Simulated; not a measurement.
Isolated molecules relaxed with PBE0-D4/def2-TZVP; ΔE leaves out vibrations. CCSD(T)/CBS adds triple-zeta CCSD(T) − MP2 to the extrapolated MP2 energy (def2 sets, frozen cores). Functionals use def2-TZVPP. Elements past krypton have def2 core potentials. For I outer-core shells are correlated without core-valence functions, which leaves a few kJ/mol of doubt a bond. One conformer a species, not always the lowest.

`C[SiH](C)I` + silanol → `C[SiH](C)O[SiH3]` + HI  (ligand exchange at the Si–I bond)

`C[SiH](C)I`:

```xyz
11

C     0.764    1.234   -0.665
Si    0.425   -0.213    0.457
C    -1.125   -1.133   -0.010
I     0.171    0.627    2.757
H    -0.070    1.938   -0.651
H     0.904    0.883   -1.692
H     1.666    1.765   -0.356
H     1.591   -1.134    0.492
H    -1.991   -0.468    0.014
H    -1.027   -1.537   -1.022
H    -1.309   -1.961    0.676
```

`O[SiH3]`:

Cartesian coordinates in Å:
```
O 0.084 -0.571 -1.144
Si -0.024 0.310 0.244
H 0.111 -1.525 -1.067
H -1.263 -0.011 1.004
H -0.046 1.730 -0.178
H 1.139 0.067 1.141
```

`C[SiH](C)O[SiH3]`:

```xyz
15

C    -0.359   -2.140    0.400
Si   -0.193   -0.296    0.567
C    -1.793    0.581    0.194
O     0.972    0.203   -0.483
Si    1.946    1.436   -0.915
H     0.590   -2.637    0.611
H    -0.668   -2.412   -0.612
H    -1.107   -2.526    1.099
H     0.247    0.051    1.951
H    -2.136    0.354   -0.819
H    -2.574    0.274    0.894
H    -1.678    1.665    0.277
H     2.810    0.985   -2.033
H     1.143    2.608   -1.360
H     2.799    1.854    0.230
```

HI:

```xyz
2

I    -0.796    0.004   -0.121
H     0.796   -0.004    0.121
```

```json
{"level": "ωB97M-V", "ΔE (eV)": "-0.23"}
{"level": "r2SCAN", "ΔE (eV)": "-0.20"}
```

(1) What does CCSD(T)/CBS give? (An estimate is asked.)

Largest T1 diagnostic among the species: 0.011.

Results:

(1) The program gave: -0.19 eV. The listed levels differ from it by -0.04, -0.01 eV.

In def2-TZVPP, CCSD(T) changes the Hartree–Fock value by +0.09 eV (the triples alone add +0.03 eV) and MP2 changes it by +0.20 eV.

CCSD(T)/CBS has its own doubt, a few kJ/mol and more with outer-core shells, so smaller differences from it don't rank the levels.

Wall times of runs on species here (2 to 15 atoms): PBE0-D4/def2-TZVPP single point (4 runs), 0.35 to 7 s each on 2 to 4 threads, plus one NVIDIA H100 GPU for one of the runs; wB97M-V/def2-TZVPP single point (4 runs), 1.2 to 13 s each on 2 to 4 threads, plus one NVIDIA H100 GPU for one of the runs; CCSD(T)/def2-TZVPP single point (4 runs), 0.8 s to 3.8 min each on 2 to 4 threads, plus one NVIDIA H100 GPU for one of the runs; PBE0-D4/def2-TZVP vibrational analysis (3 runs), 3.6 s to 2.9 min each on 2 to 4 threads. They ran on AMD EPYC 7R13 or Arm Neoverse V2 (where recorded). Some hosts and some GPUs were shared, so the times are rough. The program was a development build.
